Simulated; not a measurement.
Species: ZrO2, charge 0, singlet. ZrO2 (SMILES [Zr](=[O])=[O]).
B3LYP-D3(BJ)/def2-TZVP minimum from the program:
```
Zr
O 1 1.7761
O 1 1.7761 2 108.18
```
Charge 0, spin multiplicity 1.

Total energies in def2-TZVPP, 16 correlated electrons, 6 frozen orbitals. UHF or UKS for unpaired electrons; spin-orbit terms are left out. Cores are frozen in correlated methods (noble-gas shells, and filled d and f shells in the p block). Past Kr the def2 sets carry scalar-relativistic core potentials. The T1 diagnostic of O2Zr ([O]=[Zr]=[O], singlet) is 0.032 for CCSD in this basis.

```json
[
 {"method": "HF", "program": "unnamed code", "energy (Eh)": "-196.33180", "minus CCSDT(Q) (mEh)": "636.37"},
 {"method": "MP2", "program": "unnamed code", "energy (Eh)": "-196.97142", "minus CCSDT(Q) (mEh)": "-3.26"},
 {"method": "CCSD", "program": "unnamed code", "energy (Eh)": "-196.92761", "minus CCSDT(Q) (mEh)": "40.55"},
 {"method": "CCSD(T)", "program": "unnamed code", "energy (Eh)": "-196.96631", "minus CCSDT(Q) (mEh)": "1.85"},
 {"method": "CCSDT(Q)", "program": "unnamed code", "energy (Eh)": "-196.96817", "minus CCSDT(Q) (mEh)": "0.00"}
]
```

Rough core times of the program's runs on a shared machine: CCSD(T) under 20 s, CCSDT(Q) 7 min.
